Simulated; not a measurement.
(Me2Ga-mu-SbH2)2 (C₄H₁₆Ga₂Sb₂). Charge 0, multiplicity 3. Geometry r2SCAN-D4/def2-SVP, that of the neutral singlet; atoms count from 1.

```csv
atom,x (Å),y (Å),z (Å)
Ga1,-0.374,-1.292,0.249
C2,0.571,-2.572,-0.924
C3,-1.676,-1.785,1.655
Sb4,-1.940,0.421,-1.524
Ga5,0.468,1.236,-0.354
C6,1.850,1.124,-1.762
C7,-0.214,2.915,0.442
Sb8,1.553,-0.190,1.953
H9,1.290,-3.170,-0.340
H10,-0.157,-3.265,-1.376
H11,1.121,-2.076,-1.740
H12,-2.546,-2.277,1.190
H13,-1.228,-2.494,2.370
H14,-2.038,-0.907,2.212
H15,-2.173,-1.276,-1.666
H16,-2.987,0.503,-0.170
H17,2.723,1.731,-1.470
H18,1.462,1.525,-2.713
H19,2.196,0.094,-1.940
H20,-1.015,2.732,1.174
H21,-0.601,3.588,-0.341
H22,0.610,3.434,0.958
H23,2.511,1.074,1.290
H24,0.592,0.928,2.826
```

In the def2 sets Sb takes a core potential; there is no spin–orbit coupling. At PBE0-D4/def2-SVP a singlet of charge 0 lies 3.27 eV below the triplet at the same geometry.

Problem. Estimate the Mulliken populations from the PBE0/def2-SVP orbitals of the program.

Solution. 
| atom | charge (e) | spin (α − β) |
| --- | --- | --- |
| Ga1 | 0.13 | 0.25 |
| C2 | -0.31 | -0.01 |
| C3 | -0.30 | -0.01 |
| Sb4 | 0.10 | 0.80 |
| Ga5 | 0.13 | 0.25 |
| C6 | -0.31 | -0.01 |
| C7 | -0.30 | -0.01 |
| Sb8 | 0.10 | 0.80 |
| H9 | 0.07 | 0.00 |
| H10 | 0.07 | 0.00 |
| H11 | 0.07 | 0.00 |
| H12 | 0.07 | 0.00 |
| H13 | 0.07 | 0.00 |
| H14 | 0.07 | 0.00 |
| H15 | -0.02 | -0.02 |
| H16 | -0.03 | -0.03 |
| H17 | 0.07 | 0.00 |
| H18 | 0.07 | 0.00 |
| H19 | 0.07 | 0.00 |
| H20 | 0.07 | 0.00 |
| H21 | 0.07 | 0.00 |
| H22 | 0.07 | 0.00 |
| H23 | -0.02 | -0.02 |
| H24 | -0.03 | -0.03 |
Mulliken values depend strongly on the basis.

Problem. Where does the spin sit?

Solution. Summed by element: Ga 0.50, C -0.04, Sb 1.61, H -0.07, of 2 unpaired in all. Largest on single atoms: Sb8 0.80, Sb4 0.80, Ga5 0.25.

Problem. And the Mayer bond orders between heavy atoms (over 0.3)?

Solution. Ga1–C2 1.02 (1.98 Å); Ga1–C3 1.01 (1.98 Å); Ga1–Ga5 0.55 (2.73 Å); Ga1–Sb8 0.42 (2.80 Å); Sb4–Ga5 0.42 (2.80 Å); Ga5–C6 1.02 (1.98 Å); Ga5–C7 1.01 (1.98 Å).
